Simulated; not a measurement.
Reactions of `[CH3][In]([Cl])[C]#N`.

Program: an electronic-structure code. Geometries: PBE0-D4/def2-TZVP. ΔE: electronic, gas phase. CBS: MP2 limit from def2 TZ/QZ plus the TZ coupled-cluster correction, frozen cores. This one scheme is used for every species, atoms too. Functionals use def2-TZVPP. Open shells (•) are unrestricted, without spin–orbit coupling. Spin–orbit coupling would lower the free atoms: a little for C, Cl; strongly for In. def2 core potentials past Kr. Bonds to Br, I, In, Se are less sure, by a few kJ/mol each and by 10 to 20 or more in all where they break to atoms, as the def2 sets lack core-valence functions. Scalar relativity is left out up to krypton. One conformer a species, not always the lowest.

| reaction | r2SCAN-D4 (kcal/mol) | ωB97X-V (kcal/mol) | HF/CBS(def2) (kcal/mol) |
| --- | --- | --- | --- |
| `[CH3][In]([Cl])[C]#N` + H–F → `[CH3][In]([F])[Cl]` + `C#N` | -8.7 | -7.5 | -7.3 |
| `[CH3][In]([Cl])[C]#N` + HI → `[CH3][In]([Cl])[I]` + `C#N` | -27.5 | -25.4 | -27.6 |
| `[CH3][In]([Cl])[C]#N` + `[SeH][InH2]` → `[CH3][In]([Cl])[SeH]` + `N#[C][InH2]` | -1.3 | -1.4 | -1.2 |
| `[CH3][In]([Cl])[C]#N` + HBr → `[CH3][In]([Cl])[Br]` + `C#N` | -25.2 | -23.5 | -26.0 |
| `[CH3][In]([Cl])[C]#N` + H₂S → `[CH3][In]([SH])[Cl]` + `C#N` | -15.0 | -12.7 | -11.6 |
| `[CH3][In]([Cl])[C]#N` + H₂ → `[CH3][InH][C]#N` + HCl | 25.1 | 23.6 | 23.3 |
| `[CH3][In]([Cl])[C]#N` + `BO` → `BOC#N` + `[CH3][InH][Cl]` | 30.8 | 32.6 | 33.1 |
| `[CH3][In]([Cl])[C]#N` → 2 C• + Cl• + 3 H• + In• + N• | 708.1 | 713.0 | 496.2 |
| `[CH3][In]([Cl])[C]#N` + H–F → `[CH3][In]([F])[C]#N` + HCl | 12.3 | 12.0 | 14.1 |
| `[CH3][In]([Cl])[C]#N` + dimethyl ether → `C[O][In]([CH3])[Cl]` + acetonitrile | -18.4 | -15.6 | -12.6 |

(1) Give the CCSD(T)/CBS values in the same order. (Best estimate.)

Largest T1 diagnostic: 0.016, for `BOC#N`.

Answers

(1) The calculation gave: -5.8, -27.6, -1.3, -24.4, -13.9, 24.9, 36.0, 711.0, 13.8, -17.1 kcal/mol.

Wall times of runs on species here (2 to 11 atoms): PBE0-D4/def2-TZVPP single point (23 runs), 0.05 to 13 s each on 2 to 4 threads; PBE0-D4/def2-TZVP vibrational analysis (22 runs), 0.15 s to 4.8 min each on 2 to 4 threads, plus one NVIDIA H100 GPU for one of the runs. They ran on various AMD EPYC, Arm Neoverse and Intel Xeon processors (where recorded). Some hosts and some GPUs were shared with other jobs. The program was a development build.
